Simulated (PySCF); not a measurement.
Run record: geometry optimisation, `C[O][Bi]([O]C)[O]C` (Bi(OMe)3).

Method: PBE0-D3(BJ)/def2-SVP geometry optimisation, gas phase, def2 core potentials past Kr (PySCF 2.14.0). Start geometry: GFN2-xTB. The input is one job of a driver script: a line of settings, then coordinates in Å.

Input:
```
{"job": {"xc": "PBE0", "basis": "def2-SVP", "d3": "d3bj", "grid": 1, "maxiter": 30, "shake": 0.03, "kind": "geom"}, "charge": 0, "multiplicity": 1}
Bi     0.098350    -0.080430     1.923850
O      1.618980     0.747530     0.797720
C      2.182430    -0.043610    -0.204000
H      3.234870    -0.516250     0.221720
H      2.532990     0.593610    -1.036010
H      1.558570    -0.798130    -0.557140
O     -1.394520     1.018720     0.823970
C     -0.987900     1.929560    -0.207150
H     -0.929710     2.942220     0.269580
H     -1.828970     1.907320    -0.920230
H     -0.114690     1.614430    -0.626170
O     -0.096450    -1.722390     0.746400
C     -1.305850    -1.847550    -0.152130
H     -2.038910    -2.481450     0.386570
H     -0.897010    -2.421920    -1.027860
H     -1.666510    -0.875600    -0.372710
```

Output:
```
step   0  E = -559.34830129  max force = 0.087511
step   1  E = -559.37539342  max force = 0.034034
step   2  E = -559.37976673  max force = 0.012228
step   3  E = -559.38050240  max force = 0.002902
step   4  E = -559.38065712  max force = 0.001211
step   5  E = -559.38107520  max force = 0.002986
step   6  E = -559.38163911  max force = 0.005662
step   7  E = -559.38239238  max force = 0.007080
step   8  E = -559.38319740  max force = 0.004996
step   9  E = -559.38367014  max force = 0.001965
step  10  E = -559.38375295  max force = 0.001404
step  11  E = -559.38381521  max force = 0.000459
step  12  E = -559.38383279  max force = 0.000238
step  13  E = -559.38385190  max force = 0.000478
step  14  E = -559.38385562  max force = 0.000332
optimisation converged
```

Energies in Eh; «max force» is the largest Cartesian gradient component in Eh/bohr.

Question: How much energy does the optimisation release, in kcal/mol?

Answer: E(step 0) − E(last step) = 0.035554 Eh, which is 22.3 kcal/mol.

Question: Give the first gradient maximum in eV/Å.

Answer: With 1 Eh/bohr = 51.422 eV/Å, 4.500 eV/Å.

In short: final energy -559.38386 Eh after 14 steps; dipole 1.02 D.

Question: Where do the atoms end?

Answer: 0.585 Å rms from the input after alignment:
```
atom  x, y, z in Å
Bi1   -0.0038    0.0208    2.0648
O2     1.7463    0.4476    1.0066
C3     2.0829   -0.2419   -0.1655
H4     3.1806   -0.2321   -0.2807
H5     1.6476    0.2353   -1.0652
H6     1.7510   -1.2960   -0.1540
O7    -1.2607    1.2844    0.9752
C8    -0.8343    1.9292   -0.1927
H9    -1.3510    2.9014   -0.2768
H10   -1.0790    1.3400   -1.0980
H11    0.2541    2.1223   -0.2049
O12   -0.4833   -1.7275    1.0266
C13   -1.2554   -1.6993   -0.1420
H14   -1.8331   -2.6375   -0.2137
H15   -0.6247   -1.6236   -1.0491
H16   -1.9716   -0.8573   -0.1642
```

Question: Estimate the wall time. Hardware: one thread of an Intel Xeon Platinum 8488C, shared host. And the peak memory of the process?

Answer: About 3.1 min, with 0.62 GiB resident at the peak, the Python interpreter and its libraries included.
Labels such as C1 count atoms from 1, the log's own numbers from 0.
